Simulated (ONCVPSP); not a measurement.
Building the ONCV potential for calcium (Ca) (LDA (Perdew-Wang 92), scalar-relativistic).

| Property | Result |
| --- | --- |
| Element | Ca (Z = 20) |
| Generator | ONCVPSP 4.0.1 |
| Type | optimised norm-conserving Vanderbilt (ONCV) |
| Functional | LDA (Perdew-Wang 92) |
| Relativity | scalar-relativistic |
| Frozen core | [Ne] |
| Valence charge | 10 |
| Reference configuration | 3s2 3p6 4s0.5 (charge +1.5) |
| Partial waves | 3s+4s: rc 1.55 bohr, ncon 4, nbas 7, qcut 6.7 1/bohr, 2 projectors; 3p: rc 2.00 bohr, ncon 4, nbas 9, qcut 8.5 1/bohr, 2 projectors, debl 0.7 Ha; d scattering state at 0.23 Ha: rc 1.75 bohr, ncon 4, nbas 8, qcut 4.8 1/bohr, 2 projectors, debl 1.1 Ha |
| Local potential | polynomial inside 1.05 bohr (lpopt 5, dvloc0 0 Ha) |
| Core correction | none |

In the p channel the program set the typed energies aside and used -1.429, 0.250 Ha. In the d channel the program set the typed energies aside and used -0.451, 0.649 Ha.

All-electron outer shells of the reference configuration (LDA (PZ), scalar-relativistic, ld1.x):

```json
{"shell": "3s", "level (eV)": "-57.79", "outermost node (bohr)": "0.45", "outermost maximum (bohr)": "0.99"}
{"shell": "3p", "level (eV)": "-38.88", "outermost node (bohr)": "0.42", "outermost maximum (bohr)": "1.04"}
{"shell": "4s", "level (eV)": "-11.99", "outermost node (bohr)": "1.41", "outermost maximum (bohr)": "3.02"}
```

Estimate the cutoffs (Ha) at which the residual kinetic energy of the hardest occupied pseudo-wave falls to 1 and 0.1 mHa per electron.

18 Ha and 22 Ha. The cutoffs count occupied waves only; projector 1 of the d channel, the hardest unoccupied one, needs 74 Ha at the loose tolerance.

Does the potential have ghost states?

No bound ghost flagged; GHOST(+) flagged for s at 253.9 eV.

Tests: 3s2 3p6 4s2; 3s2 3p6 4s1; 3s2 3p6 4s0; 3s2 3p5 4s2. Which has the largest error in its energy relative to the reference configuration, and how large is it?

3s2 3p5 4s2, with +2.6 meV (all-electron minus pseudo) on +22.92 eV.

The ONCVPSP run behind this took 3.7 s of wall time on one thread (processor not recorded).
